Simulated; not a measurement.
Results of a calculation; reference values are marked as such.
Task: The moscovium ion Mc12+ is in [Rn] 5f14 6d3. Code: a radial shooting solver on a logarithmic mesh with Libxc functionals. Model: non-relativistic Kohn-Sham, PBE, spin-polarised, spherical densities, point nucleus. Open shells are filled with parallel spins first. One electron is removed from 6d, 6p, 6s, 5f in turn, with full relaxation. Which removal costs least, and what does each cost?

Result: 6d 201.98 eV; 6p 253.88 eV; 6s 285.95 eV; 5f 338.01 eV. The 6d electron leaves first.

Time and hardware: 5 timed runs behind this took 0.25 s of wall time each, on one thread (processor not recorded).
